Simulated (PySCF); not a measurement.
The numbers are results of PySCF with PBE0-D4/def2-TZVP // PBE0-D4/def2-SVP, not measurements. Isolated molecules, 0 K electronic values unless said otherwise. Excitations are Tamm–Dancoff values on a coarser integration grid. The basis has no diffuse functions, so Rydberg states are missing or too high.

Reference species (SMILES): `c1cc2ccc(Cl)cc2cc1[SiH3]` (neutral, multiplicity 1).

```yaml
S1 excitation (TDA): 4.28 eV
S1 oscillator strength: 0.012
```

Changed species: `[SiH3]c1c(cc2c(cccc2)c1)Cl`.

Q: Give the shifts of the S1 excitation (TDA) and S1 oscillator strength.

A: the S1 excitation (TDA) is nearly the same; the S1 oscillator strength stays essentially unchanged.
